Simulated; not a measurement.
Program: an electronic-structure code. Geometries: PBE0-D4/def2-TZVP. ΔE: electronic, gas phase. CCSD(T)/CBS is the MP2 limit (def2-TZVPP, def2-QZVPP) plus CCSD(T) − MP2 in def2-TZVPP, frozen cores. This one scheme is used for every species. Functionals use def2-TZVPP. One conformer a species, not always the lowest. Close contacts that the SMILES don't draw, and that count in the energies: Al···F 2.00 Å in `FC[S][AlH2]`.

Reaction (hydrogenolysis of the Al–C bond): `[CH3][AlH][S]CF` + H₂ → `FC[S][AlH2]` + CH₄

```json
{"species": "`[CH3][AlH][S]CF`", "PBE-D4 energy (Eh)": "-819.90757"}
{"species": "H₂", "PBE-D4 energy (Eh)": "-1.16621"}
{"species": "`FC[S][AlH2]`", "PBE-D4 energy (Eh)": "-780.61600"}
{"species": "CH₄", "PBE-D4 energy (Eh)": "-40.46517"}
```

Question: Work out ΔE.

Answer: ΔE = (-780.61600) + (-40.46517) − (-819.90757) − (-1.16621) = -0.00739 Eh = -4.6 kcal/mol. CCSD(T)/CBS gives -7.3 kcal/mol.

Largest T1 diagnostic among the species: 0.012.

In def2-TZVPP, CCSD(T) changes the Hartree–Fock value by +3.4 kcal/mol (the triples alone add +0.7 kcal/mol) and MP2 changes it by +4.5 kcal/mol. The D4 term adds +1.1 kcal/mol with B3LYP and +0.7 kcal/mol with PBE0; it sums over pairs of atoms, weighted by their polarisabilities, and B3LYP, whose exchange is more repulsive, gets the larger term.

B3LYP here is the variant with VWN-RPA as its local correlation; programs differ in this.

Wall times of runs on species here (2 to 11 atoms): PBE-D4/def2-TZVPP single point (4 runs), 0.1 to 2.5 s each; MP2/def2-QZVPP single point (2 runs), 7 to 21 s each. They ran on 2 to 4 threads of AMD EPYC 9R45 or Arm Neoverse V1 (where recorded). Some hosts were shared with other jobs. The program was a development build.
